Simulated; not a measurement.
A set of 12 reactions (group exchange), with CCSD(T)/CBS values in kJ/mol:

```csv
reaction,ΔE
`C=C(O)NC` + `CCC(C)(C)C` → `CC(C)C(C)(C)C` + `C=C(N)O`,-21.9
`C#CB(C)F` + `B[SiH](N)F` → `B[Si](C)(N)F` + `C#CBF`,6.6
`C=N[SiH2][SiH2]O` + `C=C` → `C=C[SiH2][SiH2]O` + `C=N`,33.4
`C[CH2][Al]([NH2])[NH2]` + `CBN` → `CCCBN` + `[NH2][AlH][NH2]`,37.7
`SC[SiH2]S` + `C=[CH][AlH2]` → `C=[C]([AlH2])[SiH2]S` + CH₃SH,-26.3
`B[SiH](C)CC` + SiH₄ → `B[SiH](C)[SiH3]` + `CC`,-18.6
`C=N[SiH2][SiH2]O` + BH₃ → `B[SiH2]N=C` + `O[SiH3]`,12.2
`[CH3][InH]/[CH]=C\F` + `CC[SiH3]` → `[CH3][InH][CH2][SiH3]` + `C/C=C\F`,-12.8
`[CH3][AlH2]` + `NCOC[SiH3]` → `[CH3][AlH][SiH3]` + `COCN`,-28.1
`N[SiH2]C=O` + `ClCCCl` → `N[SiH](C=O)CCl` + `CCl`,-29.0
`Cl[CH](Cl)[InH2]` + `FC=[Se]` → `F[C](=[Se])[InH2]` + `ClCCl`,-25.8
`O[SiH](O)N[SiH](O)Cl` + `CO[SiH2]Cl` → `CO[Si@H](Cl)[Si@H](O)Cl` + `N[SiH](O)O`,98.3
```

Computed with an electronic-structure code on PBE0-D4/def2-TZVP structures; ΔE is electronic, products minus reactants. CCSD(T)/CBS is the MP2 limit (def2-TZVPP, def2-QZVPP) plus CCSD(T) − MP2 in def2-TZVPP, frozen cores. This one scheme is used for every species. Double bonds are as drawn, so ΔE can hold a change between cis and trans. DFT in def2-TZVPP. B3LYP here is the variant with VWN-RPA as its local correlation; programs differ in this. def2 core potentials past Kr. For In, Se outer-core shells are correlated without core-valence functions, which leaves a few kJ/mol of doubt a bond. Scalar relativity is left out up to krypton. One conformer a species, not always the lowest. Close contacts that the SMILES don't draw, and that count in the energies: S···Al 2.57 Å in `C=[C]([AlH2])[SiH2]S`.

(1) Give the mean, mean absolute and largest difference (level minus CCSD(T)/CBS, kJ/mol) for: PBE-D4, r2SCAN-D4, PBE0-D4, ωB97M-V, B2PLYP, PBE, r2SCAN, PBE0, B3LYP, HF/def2-TZVPP, HF/def2-QZVPP, SCS-MP2/def2-QZVPP, MP2/CBS(def2), CCSD/CBS(def2). (An estimate is asked.)

The largest T1 diagnostic in the set is 0.018, for `F[C](=[Se])[InH2]` (customary mark 0.02).

CCSD(T)/CBS is a level of theory with its own doubt, and the functionals carry their triple-zeta basis error, so these figures describe this set and don't rank the functionals.

## Answers

(1) Computed: 
| level | mean | mean absolute | largest |
| --- | --- | --- | --- |
| PBE-D4 | -4.1 | 7.0 | -22.2 |
| r2SCAN-D4 | -1.4 | 4.0 | -9.9 |
| PBE0-D4 | -3.0 | 5.1 | -12.6 |
| ωB97M-V | 1.8 | 2.5 | 6.9 |
| B2PLYP | 1.5 | 2.2 | 7.5 |
| PBE | -4.0 | 7.5 | -23.6 |
| r2SCAN | -1.3 | 4.1 | -10.5 |
| PBE0 | -2.9 | 5.5 | -13.5 |
| B3LYP | 1.1 | 4.5 | 13.1 |
| HF/def2-TZVPP | 4.7 | 7.9 | 15.0 |
| HF/def2-QZVPP | 5.0 | 8.1 | 15.1 |
| SCS-MP2/def2-QZVPP | 2.4 | 3.0 | 6.7 |
| MP2/CBS(def2) | 1.8 | 2.6 | 7.0 |
| CCSD/CBS(def2) | 0.7 | 1.2 | 3.5 |

Wall times of runs on species here (4 to 23 atoms): PBE-D4/def2-TZVPP single point (47 runs), 0.4 to 6 s each on 2 to 4 threads, plus one NVIDIA H100 GPU for 5 of the runs; r2SCAN-D4/def2-TZVPP single point (47 runs), 0.65 to 8 s each on 2 to 4 threads, plus one NVIDIA H100 GPU for 5 of the runs; wB97M-V/def2-TZVPP single point (47 runs), 1.1 to 19 s each on 2 to 4 threads, plus one NVIDIA H100 GPU for 5 of the runs; MP2/def2-QZVPP single point (34 runs), 4.3 to 36 s each on 2 to 4 threads, plus one NVIDIA H100 GPU for 5 of the runs; PBE0-D4/def2-TZVP relaxation (47 runs), 2 s to 2.5 min each on 2 to 4 threads, plus one NVIDIA H100 GPU for 5 of the runs; PBE0-D4/def2-TZVP vibrational analysis (33 runs), 3.5 s to 3.7 min each on 2 to 4 threads. They ran on various AMD EPYC, Arm Neoverse and Intel Xeon processors (where recorded). Some hosts and some GPUs were shared, and the program was a development build.
